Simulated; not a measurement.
Au IV, configuration [Kr] 4d10 4f14 5p6 5d8 5f2 (not the ground configuration). All-electron calculation, Dirac Kohn-Sham, LDA (Slater exchange, Perdew-Wang correlation), spin-unpolarised, spherical densities, finite nucleus; open shells fill j = l - 1/2 first; Fermi nuclear charge, rms radius 5.4371 fm. Program: a radial shooting solver on a logarithmic mesh with Libxc functionals.

Normalised radial functions P(r) = r R(r) (large component), r in bohr:

r,4f7/2,5d5/2,5f5/2
0.0006336,0.0000,0.0000,0.0000
0.0008655,0.0000,0.0000,0.0000
0.001173,0.0000,0.0000,0.0000
0.001603,0.0000,0.0000,0.0000
0.002172,0.0000,0.0001,0.0000
0.002967,0.0000,0.0001,0.0000
0.004054,0.0000,0.0003,0.0000
0.005494,0.0000,0.0007,0.0000
0.007505,0.0000,0.0018,0.0000
0.01017,0.0001,0.0040,0.0000
0.0139,0.0004,0.0091,0.0001
0.01898,0.0013,0.0201,0.0002
0.02573,0.0038,0.0415,0.0006
0.03515,0.0110,0.0820,0.0017
0.04764,0.0297,0.1464,0.0045
0.06508,0.0765,0.2358,0.0114
0.08891,0.1801,0.3181,0.0264
0.1205,0.3728,0.3220,0.0537
0.1646,0.6875,0.1621,0.0970
0.2231,1.0654,-0.1540,0.1453
0.3048,1.3795,-0.4533,0.1755
0.4164,1.4368,-0.4271,0.1523
0.5643,1.1961,0.0082,0.0621
0.7709,0.7725,0.6123,-0.0881
1.045,0.3805,0.9578,-0.2587
1.427,0.1294,0.8810,-0.4215
1.95,0.0281,0.5367,-0.5397
2.643,0.0036,0.2188,-0.5755
3.611,0.0002,0.0518,-0.4939
4.893,0.0000,0.0065,-0.3088
6.685,0.0000,0.0003,-0.1166
9.133,0.0000,0.0000,-0.0220

4f7/2: eigenvalue -138.89 eV, 0 radial nodes, <r> = 0.498 bohr, 90 % of the charge inside 0.797 bohr. 5d5/2: eigenvalue -53.566 eV, 2 radial nodes at r = 0.195, 0.562 bohr, <r> = 1.34 bohr, 90 % of the charge inside 1.99 bohr. 5f5/2: eigenvalue -14.244 eV, 1 radial node at r = 0.649 bohr, <r> = 3.08 bohr, 90 % of the charge inside 4.78 bohr.

Timing: the run behind this took 0.15 s of wall time on one thread (processor not recorded).
